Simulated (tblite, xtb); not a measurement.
C$_{4}$H$_{13}$OSi$_{2}$, charge +1, singlet, at a GFN2-xTB geometry (a state made from the parent by changing its charge). Base run: GFN1-xTB (xtb 6.7.1).

Geometry (Å):
```xyz
20

C      2.8652    -0.9615     0.6113
Si     1.5504     0.1710    -0.1048
C      1.8778     1.7044    -1.1388
O      0.0661    -0.1976     0.1862
Si    -1.6285    -0.5278     0.4412
C     -2.3140     1.1266     1.0484
C     -2.2202    -1.0685    -1.2713
H      3.3105    -0.5313     1.5078
H      2.4473    -1.9307     0.8861
H      3.6777    -1.1310    -0.0936
H      1.0122     2.3673    -1.1551
H      2.1091     1.4426    -2.1709
H      2.7280     2.2700    -0.7605
H     -1.5184    -1.5809     1.4448
H     -3.3572     1.0268     1.3329
H     -2.2638     1.8965     0.2809
H     -1.7771     1.4941     1.9196
H     -3.2641    -1.3655    -1.2389
H     -2.1362    -0.2679    -2.0036
H     -1.6555    -1.9184    -1.6469
```
Charge +1, spin multiplicity 1.
All else is at xtb's defaults.
Base energy -23.57826 Eh.

Programs used: tblite, xtb; a row that names a program was run with it.

Each row names what was changed in the base input (with any setting that the change needs).

```json
[
 {"change": "base", "ΔE vs base (kJ/mol)": "0.00", "HOMO-LUMO gap (eV)": "3.50", "G_solv (kcal/mol)": "-", "SCF cycles": "11"},
 {"change": "program = tblite; method = gfn1", "ΔE vs base (kJ/mol)": "0.00", "HOMO-LUMO gap (eV)": "-", "G_solv (kcal/mol)": "-", "SCF cycles": "-"},
 {"change": "alpb = acetone", "ΔE vs base (kJ/mol)": "-179.8", "HOMO-LUMO gap (eV)": "3.90", "G_solv (kcal/mol)": "-43.49", "SCF cycles": "11"},
 {"change": "etemp = 10000", "ΔE vs base (kJ/mol)": "-64.7", "HOMO-LUMO gap (eV)": "4.45", "G_solv (kcal/mol)": "-", "SCF cycles": "11"},
 {"change": "etemp = 1000", "ΔE vs base (kJ/mol)": "0.00", "HOMO-LUMO gap (eV)": "3.50", "G_solv (kcal/mol)": "-", "SCF cycles": "11"},
 {"change": "alpb = ch2cl2", "ΔE vs base (kJ/mol)": "-171.1", "HOMO-LUMO gap (eV)": "3.92", "G_solv (kcal/mol)": "-41.16", "SCF cycles": "11"},
 {"change": "file = coord", "ΔE vs base (kJ/mol)": "0.00", "HOMO-LUMO gap (eV)": "3.50", "G_solv (kcal/mol)": "-", "SCF cycles": "11"},
 {"change": "acc = 0.0001", "ΔE vs base (kJ/mol)": "0.00", "HOMO-LUMO gap (eV)": "3.50", "G_solv (kcal/mol)": "-", "SCF cycles": "17"},
 {"change": "program = tblite; method = gfn1; option = (--alpb, water)", "ΔE vs base (kJ/mol)": "-168.1", "HOMO-LUMO gap (eV)": "-", "G_solv (kcal/mol)": "-", "SCF cycles": "-"}
]
```

ALPB and GBSA are two models with their own fitted parameters for each solvent, which aren't always the measured dielectric constant.
